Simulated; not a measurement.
```yaml
crystal:
  periodic: [false, false, false]
  atoms:
    - {symbol: C, position_ang: [-0.917507, 0.149462, 1.464388]}
    - {symbol: B, position_ang: [-0.173618, -0.138510, 0.128193]}
    - {symbol: Ge, position_ang: [1.410924, 1.102020, -0.376899]}
    - {symbol: Al, position_ang: [-0.709367, -1.639560, -1.278651]}
    - {symbol: F, position_ang: [0.111419, -3.078651, -1.207842]}
    - {symbol: H, position_ang: [-0.343172, 0.681372, 2.227514]}
    - {symbol: H, position_ang: [-1.696059, 0.864494, 1.134129]}
    - {symbol: H, position_ang: [-1.456732, -0.684342, 1.918588]}
    - {symbol: H, position_ang: [1.453717, 2.418836, 0.427052]}
    - {symbol: H, position_ang: [1.456725, 1.459059, -1.877190]}
    - {symbol: H, position_ang: [2.715369, 0.331622, -0.075413]}
    - {symbol: H, position_ang: [-1.774898, -1.521000, -2.450069]}
basis:
  gaussian: {orbitals: def2-TZVPP}
hamiltonian: {xc: {name: M06-2X}}
output: {forces: true}
```

```sh
$ dft run in.yaml --threads 4 --pin off --events-out ev --progress --plain --max-ram 10444MiB
```

It prints (some lines left out):

```
Error: YAML parse error: error: line 18 column 19: hamiltonian.xc: no functional is named "M06-2X"; the names, which are not case-sensitive, are SVWN5, SPW92, PBE, PBE0, PBEsol, revPBE, revPBE0, RPBE, rPW86-PBE, HSE06, wPBEh, LC-wPBE, HISS, HF, BLYP, B3LYP, B3LYP5, BHLYP, CAM-B3LYP, r2SCAN, r2SCANh, r2SCAN0, r2SCAN50, B97, wB97, wB97X, wB97X-V, B97M-V, wB97M-V, B2PLYP, B2GP-PLYP, PBE0-DH, PBE-QIDH
16 | basis:
17 |   gaussian: {orbitals: def2-TZVPP}
18 | hamiltonian: {xc: {name: M06-2X}}
19 | output: {forces: true}
```

In this input the method's name isn't one that the program takes here. The input was rejected before any iteration.
